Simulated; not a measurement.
The numbers below are computed, except where a source is named.
All-electron atom: Ho in [Xe] 4f11 6s2 (the NIST ground configuration).

Level of theory: Dirac Kohn-Sham, BLYP, spin-unpolarised, spherical densities, point nucleus; open shells fill j = l - 1/2 first (a radial shooting solver on a logarithmic mesh with Libxc functionals).

Energy parts (eV):
| part | energy |
|---|---|
| total | -343662.55 |
| kinetic | 378224.41 |
| electron-nucleus | -848921.12 |
| Hartree | 134453.79 |
| exchange-correlation | -7419.63 |

Orbitals (lengths in bohr, moments of r in powers of bohr; r(90%) holds 90 % of the orbital's charge):
orbital,occ.,eigenvalue (eV),r(90%),<r^4>,small-component weight
1s1/2,2,-55442.84,0.0376,9.250e-07,6.28e-02
2s1/2,2,-9268.164,0.136,0.0001440,1.40e-02
2p1/2,2,-8821.003,0.120,0.00008839,1.40e-02
2p3/2,4,-7963.713,0.130,0.0001195,1.29e-02
3s1/2,2,-2069.378,0.337,0.005497,4.48e-03
3p1/2,2,-1873.840,0.329,0.004949,4.43e-03
3p3/2,4,-1694.803,0.348,0.006195,4.11e-03
3d3/2,4,-1359.675,0.320,0.004386,3.99e-03
3d5/2,6,-1320.556,0.326,0.004700,3.90e-03
4s1/2,2,-408.3083,0.746,0.1347,1.44e-03
4p1/2,2,-330.7080,0.770,0.1518,1.36e-03
4p3/2,4,-290.5182,0.815,0.1907,1.24e-03
4d3/2,4,-162.8294,0.888,0.2682,1.06e-03
4d5/2,6,-155.5402,0.905,0.2890,1.03e-03
5s1/2,2,-50.0326,1.85,5.107,2.91e-04
5p1/2,2,-29.1799,2.14,9.128,2.26e-04
5p3/2,4,-24.1728,2.31,12.51,1.95e-04
6s1/2,2,-3.6717,6.05,575.1,2.75e-05
4f5/2,6,-3.3766,1.49,4.176,6.02e-04
4f7/2,5,-2.4025,1.54,5.436,5.85e-04

The highest occupied level is 4f7/2 at -2.403 eV. Summed over all electrons, <r^2> = 76.44 bohr^2, which gives a Langevin (diamagnetic) susceptibility term of -60.5 x 10^-6 cm^3/mol.

The calculation behind this took 0.26 s of wall time on one thread (processor not recorded).
